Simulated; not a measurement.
A set of 12 reactions (ligand exchange), with CCSD(T)/CBS values in kJ/mol:

```json
{"reaction": "`CC[BH][AlH2]` + `[SiH3]S` → `CCBS[SiH3]` + `[AlH3]`", "ΔE": "-123.4"}
{"reaction": "`N=C[SiH2]N` + `[SiH3][SeH]` → `N[SiH2][Se][SiH3]` + `C=N`", "ΔE": "-87.3"}
{"reaction": "`O=CC(O)[SiH3]` + `[BH2][AlH][OH]` → `[BH2][AlH][O][SiH3]` + `O=CCO`", "ΔE": "-116.7"}
{"reaction": "`BCCBr` + `C[SiH](O)Br` → `BO[SiH](C)Br` + `CCBr`", "ΔE": "-136.0"}
{"reaction": "`O=CC(O)[SiH3]` + `[GeH3][SeH]` → `[SiH3][Se][GeH3]` + `O=CCO`", "ΔE": "-78.2"}
{"reaction": "`C#[C][GeH3]` + `OC(O)F` → `OC(F)[O][GeH3]` + `C#C`", "ΔE": "-15.0"}
{"reaction": "`F[SiH2]O[SiH2][SiH3]` + `[OH][In]([F])[F]` → `[F][In]([F])[O][SiH3]` + `F[SiH2]O[SiH3]`", "ΔE": "-102.8"}
{"reaction": "`[F][Mg][O][SiH3]` + `[NH2][GeH3]` → `[SiH3][NH][GeH3]` + `[OH][Mg][F]`", "ΔE": "66.2"}
{"reaction": "`O[SiH](S)Cl` + `[OH][GeH3]` → `O[SiH](Cl)[O][GeH3]` + H₂S", "ΔE": "-74.5"}
{"reaction": "`BSC(=C)[SiH3]` + `OB1CO1` → `BOB1CO1` + `C=C([SiH3])S`", "ΔE": "-9.4"}
{"reaction": "`[CH3][Al]([OH])[C](=N)Cl` + H–F → `[CH3][Al]([OH])[F]` + `N=CCl`", "ΔE": "-162.7"}
{"reaction": "`N[Si@@H](Cl)[C@H](O)F` + `N[SiH](F)S` → `N[Si@H](F)S[Si@@H](N)Cl` + `OCF`", "ΔE": "-91.4"}
```

Computed with an electronic-structure code on PBE0-D4/def2-TZVP structures; ΔE is electronic, products minus reactants. CCSD(T)/CBS is the MP2 limit (def2-TZVPP, def2-QZVPP) plus CCSD(T) − MP2 in def2-TZVPP, frozen cores. This one scheme is used for every species. Functionals use def2-TZVPP. B3LYP here is the variant with VWN-RPA as its local correlation; programs differ in this. def2 core potentials past Kr. For Br, Ge, In, Mg, Se outer-core shells are correlated without core-valence functions, which leaves a few kJ/mol of doubt a bond. Scalar relativity is left out up to krypton. One conformer a species, not always the lowest.

Problem. Give the mean, mean absolute and largest difference (level minus CCSD(T)/CBS, kJ/mol) for: r2SCAN-D4, B3LYP-D4, ωB97X-V, ωB97M-V, B2PLYP, PBE, HF/def2-TZVPP, MP2/def2-TZVPP, SCS-MP2/def2-TZVPP, CCSD/def2-TZVPP, HF/def2-QZVPP, MP2/def2-QZVPP, SCS-MP2/def2-QZVPP, HF/CBS(def2). (Best estimate.)

Solution. The program gave:
```tsv
level	mean	mean absolute	largest
r2SCAN-D4	2.5	3.3	11.7
B3LYP-D4	0.0	3.3	6.9
ωB97X-V	0.6	3.3	-6.3
ωB97M-V	0.3	2.2	5.0
B2PLYP	-1.0	4.1	-8.9
PBE	10.0	10.4	31.7
HF/def2-TZVPP	-11.1	15.3	-34.4
MP2/def2-TZVPP	-2.7	3.6	-12.0
SCS-MP2/def2-TZVPP	-3.8	4.6	-14.2
CCSD/def2-TZVPP	-1.2	4.2	-6.9
HF/def2-QZVPP	-11.9	16.6	-36.4
MP2/def2-QZVPP	-3.1	4.0	-11.6
SCS-MP2/def2-QZVPP	-4.2	4.5	-14.7
HF/CBS(def2)	-12.0	16.8	-36.7
```

The largest T1 diagnostic in the set is 0.018, for `[OH][In]([F])[F]` (customary mark 0.02).

CCSD(T)/CBS is a level of theory with its own doubt, and the functionals carry their triple-zeta basis error, so these figures describe this set and don't rank the functionals.

Wall times of runs on species here (2 to 14 atoms): PBE0-D4/def2-TZVPP single point (46 runs), 0.15 to 12 s each on 2 to 4 threads, plus one NVIDIA H100 GPU for one of the runs; r2SCAN-D4/def2-TZVPP single point (46 runs), 0.45 to 9 s each on 2 to 4 threads, plus one NVIDIA H100 GPU for one of the runs; wB97X-V/def2-TZVPP single point (46 runs), 0.4 to 14 s each on 2 to 4 threads, plus one NVIDIA H100 GPU for one of the runs; CCSD(T)/def2-QZVPP single point (7 runs), 0.75 to 29 s each on 2 to 4 threads; PBE0-D4/def2-TZVP relaxation (46 runs), 0.6 s to 3.1 min each on 2 to 4 threads, plus one NVIDIA H100 GPU for one of the runs; PBE0-D4/def2-TZVP vibrational analysis (37 runs), 1.2 s to 3.8 min each on 2 to 4 threads. They ran on various AMD EPYC, Arm Neoverse and Intel Xeon processors (where recorded). Some hosts and some GPUs were shared, so the times are rough. The program was a development build.
